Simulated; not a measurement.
Coulomb parameter of the 6d shell of neutral bohrium in the model configuration [Rn] 5f14 6d6 7s1, as a second difference U = [E(n + 0.5) + E(n - 0.5) - 2 E(n)] / (0.5)^2 with all orbitals relaxed. "Bare": the charge of the atom changes with n. "Screened": the 7s shell takes up the change at fixed total charge, which measures U(6d,6d) + U(7s,7s) - 2 U(6d,7s). Calculated with a radial shooting solver on a logarithmic mesh with Libxc functionals: scalar-relativistic Kohn-Sham, PBE, spin-unpolarised, spherical densities, finite nucleus; Fermi nuclear charge, rms radius 5.97 fm (estimated from 0.836 A^(1/3) + 0.57 fm).

start: configuration [Rn] 5f14 6d6 7s1; E - E(n) (eV) 0.000
bare +0.5: configuration [Rn] 5f14 6d6.5 7s1; E - E(n) (eV) -1.023
bare -0.5: configuration [Rn] 5f14 6d5.5 7s1; E - E(n) (eV) 2.840
screened +0.5: configuration [Rn] 5f14 6d6.5 7s0.5; E - E(n) (eV) 1.590
screened -0.5: configuration [Rn] 5f14 6d5.5 7s1.5; E - E(n) (eV) -1.527

U(bare) = 7.267 eV, U(screened by 7s) = 0.249 eV, against the Slater integral F0(6d,6d) = 10.924 eV with frozen orbitals. The step up makes a negative ion, whose loosely bound charge lowers the bare value.

Run times: 5 timed runs behind this took 0.21 to 0.34 s of wall time each (median 0.21 s), on one thread (processor not recorded).
